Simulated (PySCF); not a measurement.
PySCF job for CH3S, SMILES S[CH2], multiplicity 2, PBE/def2-TZVPD. Geometry: PBE0-D3(BJ)/def2-TZVP. The isomer is the one that the SMILES or the coordinates give; other isomers of the formula were not compared.

```python
import numpy as np
from pyscf import gto, scf, dft, lo
from pyscf.data import radii
from pyscf.prop.polarizability import uks as pol

mol = gto.M(
    atom='''
    C    -0.02228871   -1.12706048    0.00000000
    S     0.08895042    0.57652959    0.00000000
    H     0.90655361   -1.67626690   -0.00000000
    H    -0.97166768   -1.63746339    0.00000000
    H    -1.22436046    0.85161976   -0.00000000
    ''',
    basis='def2-TZVPD',
    charge=0,
    spin=1,
    max_memory=1600,
    verbose=4,
)
mf = dft.UKS(mol, xc='pbe').density_fit(auxbasis='def2-universal-jkfit')
mf.grids.level = 3
mf.conv_tol = 1e-10
mf.max_cycle = 100
mf.kernel()
fine, coarse = mf.grids, dft.Grids(mol).set(level=1).build(with_non0tab=True)
for _ in range(3):  # follow internal instabilities
    mf.grids = coarse
    mo, _, stable, _ = mf.stability(return_status=True, nroots=4)
    mf.grids = fine
    if stable:
        break
    mf.kernel(mf.make_rdm1(mo, mf.mo_occ))
mf.analyze()

# [left out here: the lines that compute and print the populations, bond orders and multipoles]
```

It prints:

```
PySCF version 2.14.0

[INPUT] verbose = 4
[INPUT] num. atoms = 5
[INPUT] num. electrons = 25
[INPUT] charge = 0
[INPUT] spin (= nelec alpha-beta = 2S) = 1
[INPUT] symmetry False subgroup None
[INPUT] Mole.unit = angstrom
[INPUT] Symbol           X                Y                Z      unit          X                Y                Z       unit  Magmom
[INPUT]  1 C     -0.022288710000  -1.127060480000   0.000000000000 AA   -0.042119557570  -2.129835633021   0.000000000000 Bohr   0.0
[INPUT]  2 S      0.088950420000   0.576529590000   0.000000000000 AA    0.168091932465   1.089483027808   0.000000000000 Bohr   0.0
[INPUT]  3 H      0.906553610000  -1.676266900000   0.000000000000 AA    1.713138040136  -3.167685352674   0.000000000000 Bohr   0.0
[INPUT]  4 H     -0.971667680000  -1.637463390000   0.000000000000 AA   -1.836185799292  -3.094357346102   0.000000000000 Bohr   0.0
[INPUT]  5 H     -1.224360460000   0.851619760000   0.000000000000 AA   -2.313705947146   1.609328108668   0.000000000000 Bohr   0.0

nuclear repulsion = 50.9611354815155
number of shells = 44
number of NR pGTOs = 157
number of NR cGTOs = 110
basis = def2-TZVPD
ecp = {}


[settings echo left out]
init E= -437.880080914599
  alpha nocc = 13  HOMO = -0.176226240140188  LUMO = -0.0519364300181309
  beta  nocc = 12  HOMO = -0.32578960438283  LUMO = -0.176226240140174

WARN: HOMO -0.176226240140188 >= LUMO -0.176226240140174

cycle= 1 E= -437.807821623466  delta_E= 0.0723  |g|= 0.236  |ddm|= 1.14
  alpha nocc = 13  HOMO = -0.0736233909428918  LUMO = -0.0251605304409552
  beta  nocc = 12  HOMO = -0.235932224637448  LUMO = -0.0305352592814605
  HOMO = -0.0736233909429  LUMO = -0.0305352592815  gap/eV = 1.17249
cycle= 2 E= -437.729268314653  delta_E= 0.0786  |g|= 0.428  |ddm|= 0.49
  alpha nocc = 13  HOMO = -0.141034102810149  LUMO = -0.0281986168203687
  beta  nocc = 12  HOMO = -0.25874112303984  LUMO = -0.0920362824181211
  HOMO = -0.14103410281  LUMO = -0.0920362824181  gap/eV = 1.33330
[...]
MO #102 energy= 3.58407057156667   | 3.58855413520164   occ= 0 | 0
MO #103 energy= 3.62391678456151   | 3.64205276519415   occ= 0 | 0
MO #104 energy= 4.13335031901852   | 4.14835754798595   occ= 0 | 0
MO #105 energy= 4.47496246694691   | 4.49322872420164   occ= 0 | 0
MO #106 energy= 8.76264656150636   | 8.7704886437415    occ= 0 | 0
MO #107 energy= 8.90177313838573   | 8.90330585279763   occ= 0 | 0
MO #108 energy= 9.16194039705218   | 9.16393904412682   occ= 0 | 0
MO #109 energy= 19.6134202098409   | 19.6163818906558   occ= 0 | 0
MO #110 energy= 21.9183019490889   | 21.9324743367345   occ= 0 | 0

To work with the spin densities directly, `use mulliken_meta_spin()` only printing them here.

 ** Mulliken spin pop alpha/beta on meta-lowdin orthogonal AOs **
 ** Mulliken Spin Density (per AO)  **
spin_pop of  0 C 1s       -0.00001
spin_pop of  0 C 2s        0.03209
spin_pop of  0 C 3s       -0.00014
spin_pop of  0 C 4s        0.00006
spin_pop of  0 C 5s        0.00000
spin_pop of  0 C 6s        0.00001
spin_pop of  0 C 2px       0.01426
spin_pop of  0 C 2py       0.01449
spin_pop of  0 C 2pz       0.74533
spin_pop of  0 C 3px      -0.00009
spin_pop of  0 C 3py      -0.00011
spin_pop of  0 C 3pz       0.00808
spin_pop of  0 C 4px       0.00002
spin_pop of  0 C 4py       0.00001
spin_pop of  0 C 4pz       0.00003
spin_pop of  0 C 3dxy      0.00004
spin_pop of  0 C 3dyz     -0.00032
spin_pop of  0 C 3dz^2    -0.00129
spin_pop of  0 C 3dxz      0.00000
spin_pop of  0 C 3dx2-y2   -0.00001
spin_pop of  0 C 4dxy     -0.00004
spin_pop of  0 C 4dyz      0.00022
spin_pop of  0 C 4dz^2     0.00004
spin_pop of  0 C 4dxz      0.00000
spin_pop of  0 C 4dx2-y2   -0.00002
spin_pop of  0 C 5dxy     -0.00001
spin_pop of  0 C 5dyz      0.00197
spin_pop of  0 C 5dz^2     0.00000
spin_pop of  0 C 5dxz     -0.00000
spin_pop of  0 C 5dx2-y2   -0.00001
spin_pop of  0 C 4f-3      0.00011
spin_pop of  0 C 4f-2      0.00001
spin_pop of  0 C 4f-1     -0.00020
spin_pop of  0 C 4f+0      0.00015
spin_pop of  0 C 4f+1     -0.00026
spin_pop of  0 C 4f+2      0.00005
spin_pop of  0 C 4f+3     -0.00000
spin_pop of  1 S 1s       -0.00000
spin_pop of  1 S 2s        0.00000
spin_pop of  1 S 3s        0.00334
spin_pop of  1 S 4s        0.00012
spin_pop of  1 S 5s       -0.00000
spin_pop of  1 S 6s       -0.00000
spin_pop of  1 S 2px      -0.00000
spin_pop of  1 S 2py      -0.00000
spin_pop of  1 S 2pz       0.00002
spin_pop of  1 S 3px      -0.00157
spin_pop of  1 S 3py      -0.01461
spin_pop of  1 S 3pz       0.21720
spin_pop of  1 S 4px      -0.00005
spin_pop of  1 S 4py      -0.00016
spin_pop of  1 S 4pz       0.00102
spin_pop of  1 S 5px      -0.00000
spin_pop of  1 S 5py       0.00000
spin_pop of  1 S 5pz       0.00035
spin_pop of  1 S 6px      -0.00000
spin_pop of  1 S 6py       0.00001
spin_pop of  1 S 6pz       0.00013
spin_pop of  1 S 7px       0.00000
spin_pop of  1 S 7py       0.00001
spin_pop of  1 S 7pz       0.00000
spin_pop of  1 S 3dxy     -0.00007
spin_pop of  1 S 3dyz      0.01154
spin_pop of  1 S 3dz^2     0.00027
spin_pop of  1 S 3dxz      0.00043
spin_pop of  1 S 3dx2-y2   -0.00021
spin_pop of  1 S 4dxy      0.00001
spin_pop of  1 S 4dyz      0.00128
spin_pop of  1 S 4dz^2     0.00000
spin_pop of  1 S 4dxz      0.00002
spin_pop of  1 S 4dx2-y2   -0.00005
spin_pop of  1 S 5dxy     -0.00000
spin_pop of  1 S 5dyz      0.00254
spin_pop of  1 S 5dz^2     0.00001
spin_pop of  1 S 5dxz      0.00000
spin_pop of  1 S 5dx2-y2   -0.00002
spin_pop of  1 S 4f-3      0.00002
spin_pop of  1 S 4f-2      0.00002
spin_pop of  1 S 4f-1     -0.00007
spin_pop of  1 S 4f+0     -0.00006
spin_pop of  1 S 4f+1     -0.00008
spin_pop of  1 S 4f+2      0.00000
spin_pop of  1 S 4f+3     -0.00000
spin_pop of  2 H 1s       -0.02042
spin_pop of  2 H 2s       -0.00020
spin_pop of  2 H 3s        0.00009
spin_pop of  2 H 2px       0.00000
spin_pop of  2 H 2py       0.00000
spin_pop of  2 H 2pz       0.00251
spin_pop of  2 H 3px      -0.00005
spin_pop of  2 H 3py       0.00000
spin_pop of  2 H 3pz       0.00178
spin_pop of  3 H 1s       -0.02102
spin_pop of  3 H 2s       -0.00017
spin_pop of  3 H 3s        0.00009
spin_pop of  3 H 2px       0.00001
spin_pop of  3 H 2py      -0.00000
spin_pop of  3 H 2pz       0.00243
spin_pop of  3 H 3px      -0.00006
spin_pop of  3 H 3py       0.00002
spin_pop of  3 H 3pz       0.00162
spin_pop of  4 H 1s       -0.00401
spin_pop of  4 H 2s       -0.00003
spin_pop of  4 H 3s        0.00002
spin_pop of  4 H 2px      -0.00004
spin_pop of  4 H 2py      -0.00003
spin_pop of  4 H 2pz       0.00131
spin_pop of  4 H 3px      -0.00001
spin_pop of  4 H 3py       0.00000
spin_pop of  4 H 3pz       0.00031
 ** Mulliken Spin Density (per atom)  **
spin density of  0 C =      0.81445
spin density of  1 S =      0.22139
spin density of  2 H =     -0.01627
spin density of  3 H =     -0.01708
spin density of  4 H =     -0.00249
 ** Mulliken pop alpha/beta on meta-lowdin orthogonal AOs **
 ** Mulliken pop       alpha | beta **
pop of  0 C 1s        0.99992 | 0.99993
pop of  0 C 2s        0.56380 | 0.53171
pop of  0 C 3s        0.00178 | 0.00192
pop of  0 C 4s        0.00054 | 0.00049
pop of  0 C 5s        0.00006 | 0.00006
pop of  0 C 6s        0.00016 | 0.00015
pop of  0 C 2px       0.58736 | 0.57310
pop of  0 C 2py       0.50272 | 0.48824
pop of  0 C 2pz       0.96622 | 0.22089
pop of  0 C 3px       0.00121 | 0.00130
pop of  0 C 3py       0.00174 | 0.00185
pop of  0 C 3pz       0.00829 | 0.00021
pop of  0 C 4px       0.00033 | 0.00032
pop of  0 C 4py       0.00006 | 0.00005
pop of  0 C 4pz       0.00003 | 0.00000
pop of  0 C 3dxy      0.00021 | 0.00017
pop of  0 C 3dyz      0.00069 | 0.00101
pop of  0 C 3dz^2     0.00099 | 0.00228
pop of  0 C 3dxz      0.00000 | 0.00000
pop of  0 C 3dx2-y2    0.00133 | 0.00134
pop of  0 C 4dxy      0.00050 | 0.00054
pop of  0 C 4dyz      0.00024 | 0.00001
pop of  0 C 4dz^2     0.00015 | 0.00011
pop of  0 C 4dxz      0.00001 | 0.00001
pop of  0 C 4dx2-y2    0.00008 | 0.00009
pop of  0 C 5dxy      0.00025 | 0.00026
pop of  0 C 5dyz      0.00207 | 0.00010
pop of  0 C 5dz^2     0.00007 | 0.00007
pop of  0 C 5dxz      0.00002 | 0.00002
pop of  0 C 5dx2-y2    0.00009 | 0.00010
pop of  0 C 4f-3      0.00075 | 0.00064
pop of  0 C 4f-2      0.00001 | 0.00000
pop of  0 C 4f-1      0.00021 | 0.00042
pop of  0 C 4f+0      0.00040 | 0.00025
pop of  0 C 4f+1      0.00022 | 0.00048
pop of  0 C 4f+2      0.00008 | 0.00003
pop of  0 C 4f+3      0.00006 | 0.00006
pop of  1 S 1s        0.99999 | 0.99999
pop of  1 S 2s        0.99980 | 0.99980
pop of  1 S 3s        0.84053 | 0.83719
pop of  1 S 4s        0.00247 | 0.00235
pop of  1 S 5s        0.00026 | 0.00026
pop of  1 S 6s        0.00011 | 0.00011
pop of  1 S 2px       0.99991 | 0.99991
pop of  1 S 2py       0.99990 | 0.99991
pop of  1 S 2pz       0.99995 | 0.99992
pop of  1 S 3px       0.63747 | 0.63904
pop of  1 S 3py       0.55123 | 0.56584
pop of  1 S 3pz       0.98943 | 0.77223
pop of  1 S 4px       0.00383 | 0.00387
pop of  1 S 4py       0.00351 | 0.00367
pop of  1 S 4pz       0.00104 | 0.00001
pop of  1 S 5px       0.00007 | 0.00008
pop of  1 S 5py       0.00063 | 0.00063
pop of  1 S 5pz       0.00038 | 0.00003
pop of  1 S 6px       0.00004 | 0.00004
pop of  1 S 6py       0.00008 | 0.00007
pop of  1 S 6pz       0.00015 | 0.00002
pop of  1 S 7px       0.00002 | 0.00002
pop of  1 S 7py       0.00002 | 0.00002
pop of  1 S 7pz       0.00002 | 0.00001
pop of  1 S 3dxy      0.00199 | 0.00206
pop of  1 S 3dyz      0.01472 | 0.00318
pop of  1 S 3dz^2     0.00381 | 0.00354
pop of  1 S 3dxz      0.00124 | 0.00081
pop of  1 S 3dx2-y2    0.00541 | 0.00563
pop of  1 S 4dxy      0.00050 | 0.00049
pop of  1 S 4dyz      0.00128 | 0.00000
pop of  1 S 4dz^2     0.00004 | 0.00004
pop of  1 S 4dxz      0.00007 | 0.00005
pop of  1 S 4dx2-y2    0.00039 | 0.00044
pop of  1 S 5dxy      0.00002 | 0.00003
pop of  1 S 5dyz      0.00254 | 0.00000
pop of  1 S 5dz^2     0.00010 | 0.00009
pop of  1 S 5dxz      0.00000 | 0.00000
pop of  1 S 5dx2-y2    0.00021 | 0.00022
pop of  1 S 4f-3      0.00023 | 0.00022
pop of  1 S 4f-2      0.00002 | 0.00000
pop of  1 S 4f-1      0.00012 | 0.00018
pop of  1 S 4f+0      0.00017 | 0.00024
pop of  1 S 4f+1      0.00017 | 0.00026
pop of  1 S 4f+2      0.00000 | 0.00000
pop of  1 S 4f+3      0.00005 | 0.00005
pop of  2 H 1s        0.41284 | 0.43325
pop of  2 H 2s        0.00228 | 0.00248
pop of  2 H 3s        0.00147 | 0.00138
pop of  2 H 2px       0.00024 | 0.00024
pop of  2 H 2py       0.00031 | 0.00030
pop of  2 H 2pz       0.00261 | 0.00009
pop of  2 H 3px       0.00029 | 0.00033
pop of  2 H 3py       0.00035 | 0.00035
pop of  2 H 3pz       0.00181 | 0.00003
pop of  3 H 1s        0.41521 | 0.43623
pop of  3 H 2s        0.00217 | 0.00234
pop of  3 H 3s        0.00149 | 0.00140
pop of  3 H 2px       0.00025 | 0.00024
pop of  3 H 2py       0.00029 | 0.00029
pop of  3 H 2pz       0.00253 | 0.00009
pop of  3 H 3px       0.00020 | 0.00026
pop of  3 H 3py       0.00032 | 0.00031
pop of  3 H 3pz       0.00166 | 0.00005
pop of  4 H 1s        0.43700 | 0.44101
pop of  4 H 2s        0.00435 | 0.00439
pop of  4 H 3s        0.00075 | 0.00074
pop of  4 H 2px       0.00151 | 0.00155
pop of  4 H 2py       0.00033 | 0.00036
pop of  4 H 2pz       0.00198 | 0.00066
pop of  4 H 3px       0.00048 | 0.00049
pop of  4 H 3py       0.00037 | 0.00037
pop of  4 H 3pz       0.00032 | 0.00001
In total            13.00000 | 12.00000
 [note: PySCF takes these on meta-Lowdin orbitals]
 ** Mulliken atomic charges   ( Nelec_alpha | Nelec_beta ) **
charge of  0C =     -0.47086  (     3.64266      2.82821 )
charge of  1S =      0.09350  (     8.06394      7.84255 )
charge of  2H =      0.13934  (     0.42219      0.43846 )
charge of  3H =      0.13467  (     0.42412      0.44120 )
charge of  4H =      0.10334  (     0.44708      0.44957 )
Dipole moment(X, Y, Z, Debye): -0.79892, -0.20105,  0.00000
Mulliken charges [-0.4078 -0.1611  0.196   0.2238  0.1491] spin [ 7.840e-01  2.426e-01 -6.700e-03 -1.970e-02 -2.000e-04]
lowdin charges [-0.5015  0.6644 -0.0177 -0.0092 -0.1359] spin [0.6276 0.2955 0.033  0.0333 0.0105]
meta_lowdin charges [-0.4709  0.0935  0.1393  0.1347  0.1033] spin [ 0.8145  0.2214 -0.0163 -0.0171 -0.0025]
bond order C1-S2: Mayer 1.337, Wiberg (Lowdin) 2.313
bond order C1-H3: Mayer 0.981, Wiberg (Lowdin) 1.043
bond order S2-H3: Mayer 0.020, Wiberg (Lowdin) 0.231
bond order C1-H4: Mayer 0.940, Wiberg (Lowdin) 1.030
bond order S2-H4: Mayer 0.027, Wiberg (Lowdin) 0.220
bond order H3-H4: Mayer 0.023, Wiberg (Lowdin) 0.140
bond order C1-H5: Mayer 0.024, Wiberg (Lowdin) 0.271
bond order S2-H5: Mayer 0.976, Wiberg (Lowdin) 1.268
dipole / D [-0.7989 -0.201   0.    ] traceless quadrupole (Buckingham) / D A [[ 3.3465 -1.7501  0.    ]
 [-1.7501  0.8989  0.    ]
 [ 0.      0.     -4.2454]]
ESP charges [-0.6055 -0.0907  0.279   0.2262  0.191 ]
Isotropic polarizability 37.8157654661
Polarizability anisotropy 14.993897105
```

The run converged.
